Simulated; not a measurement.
Reaction (redistribution): `Cl[SiH2]O[SiH](Cl)Cl` + `[AlH2][SiH2][GeH3]` → `[AlH2][SiH2][SiH2]Cl` + `Cl[SiH](Cl)[O][GeH3]`

Computed with an electronic-structure code on PBE0-D4/def2-TZVP structures; ΔE is electronic, products minus reactants. CCSD(T)/CBS adds triple-zeta CCSD(T) − MP2 to the extrapolated MP2 energy (def2 sets, frozen cores). Functionals use def2-TZVPP. B3LYP here is the variant with VWN-RPA as its local correlation; programs differ in this. For Ge outer-core shells are correlated without core-valence functions, which leaves a few kJ/mol of doubt a bond. Scalar relativity is left out up to krypton. One conformer a species, not always the lowest. Close contacts that the SMILES don't draw, and that count in the energies: Cl···Al 2.53 Å in `[AlH2][SiH2][SiH2]Cl`.

```csv
level,ΔE (kJ/mol)
B3LYP,75.9
MP2/CBS(def2),70.2
```

Task: What does CCSD(T)/CBS give? (Estimate.)

Result: the program gave: +69.1 kJ/mol. The listed levels differ from it by 6.8, 1.1 kJ/mol.

Largest T1 diagnostic among the species: 0.012.

From PBE to PBE0 (25 % exact exchange), in def2-TZVPP and without D4, ΔE moves by +5.1 kJ/mol. The D4 term adds −5.8 kJ/mol with B3LYP and −2.6 kJ/mol with PBE0; it sums over pairs of atoms, weighted by their polarisabilities, and B3LYP, whose exchange is more repulsive, gets the larger term.

CCSD(T)/CBS has its own doubt, a few kJ/mol and more with outer-core shells, so smaller differences from it don't rank the levels.

Wall times of runs on species here (9 to 10 atoms): PBE0-D4/def2-TZVPP single point (4 runs), 2.9 to 5.5 s each on 2 to 4 threads, plus one NVIDIA H100 GPU for one of the runs; CCSD(T)/def2-TZVPP single point (4 runs), 6.5 s to 6.7 min each on 2 to 4 threads, plus one NVIDIA H100 GPU for one of the runs. They ran on various AMD EPYC and Arm Neoverse processors. The hosts and some GPUs were shared, so the times are rough. The program was a development build.
